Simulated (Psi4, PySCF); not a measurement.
Two rigid molecules brought together: CH3F ··· Br- (SMILES CF and [Br-]) (charge -1). Monomers: optimised at B3LYP-D3(BJ) (def2-TZVP), held rigid. Orientation: lowest of the rigid-body minima from ten starts at GFN2-xTB. R is the distance of the centres of mass, along which the second monomer moves.

Levels of theory: RMP2/6-31G* = restricted MP2 (frozen core)/6-31G*, spherical d, no counterpoise correction in PySCF; SAPT0/jun-cc-pVDZ, frozen core (Psi4).

Interaction energies in kcal/mol:

| R / Å | RMP2/6-31G* |
|---|---|
| 3.35 | 8.64 |
| 3.56 | -1.09 |
| 3.81 | -6.23 |
| 3.98 | -7.60 |
| 4.18 | -8.07 |
| 4.37 | -7.92 |
| 4.65 | -7.25 |
| 4.96 | -6.35 |
| 5.47 | -5.00 |
| 6.15 | -3.75 |
| 7.15 | -2.68 |
| 8.49 | -1.87 |

Q: Predict the corresponding SAPT0/jun-cc-pVDZ column.

A: 3.35: 6.62; 3.56: -1.94; 3.81: -6.57; 3.98: -7.83; 4.18: -8.29; 4.37: -8.18; 4.65: -7.59; 4.96: -6.79; 5.47: -5.56; 6.15: -4.33; 7.15: -3.13; 8.49: -2.19 (kcal/mol).
